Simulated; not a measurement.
Problem. U IV, configuration [Rn] 7s2 7p1 (not the ground configuration). Calculated with a radial shooting solver on a logarithmic mesh with Libxc functionals: Dirac Kohn-Sham, PBEsol, spin-unpolarised, spherical densities, finite nucleus; open shells fill j = l - 1/2 first; Fermi nuclear charge, rms radius 5.8571 fm. Some entries of the table are withheld. Estimate them.

orbital,occ.,eigenvalue (hartree),r(max) (bohr)
1s1/2,2,-4250.206,0.008134
2s1/2,2,-795.2688,0.04859
2p1/2,2,-767.8069,(1)
2p3/2,4,-627.2614,(2)
3s1/2,2,-202.0696,0.1371
3p1/2,2,(3),0.1269
3p3/2,4,(4),0.1446
3d3/2,4,-136.5834,0.1112
3d5/2,6,-130.0105,0.1159
4s1/2,2,-52.75670,0.3052
4p1/2,2,-47.00744,0.3009
4p3/2,4,-38.55954,0.3354
4d3/2,4,(5),0.3232
4d5/2,6,(6),0.3331
4f5/2,6,-15.60574,0.2832
4f7/2,8,-15.20038,0.2875
5s1/2,2,(7),0.6340
5p1/2,2,-10.79638,(8)
5p3/2,4,-8.77709,(9)
5d3/2,4,-5.45454,0.7804
5d5/2,6,-5.14901,0.8034
6s1/2,2,-3.17724,1.319
6p1/2,2,-2.46824,1.421
6p3/2,4,-2.05993,1.582
7s1/2,2,-1.01462,2.813
7p1/2,1,-0.81278,3.146
7p3/2,0,-0.72387,3.456

Solution. 
(1) 2p1/2 r(max) (bohr): 0.03465
(2) 2p3/2 r(max) (bohr): 0.04358
(3) 3p1/2 eigenvalue (hartree): -189.3860
(4) 3p3/2 eigenvalue (hartree): -157.0089
(5) 4d3/2 eigenvalue (hartree): -29.31152
(6) 4d5/2 eigenvalue (hartree): -27.75677
(7) 5s1/2 eigenvalue (hartree): -13.04092
(8) 5p1/2 r(max) (bohr): 0.6520
(9) 5p3/2 r(max) (bohr): 0.7232

Timing: the run behind this took 0.21 s of wall time on one thread (processor not recorded).
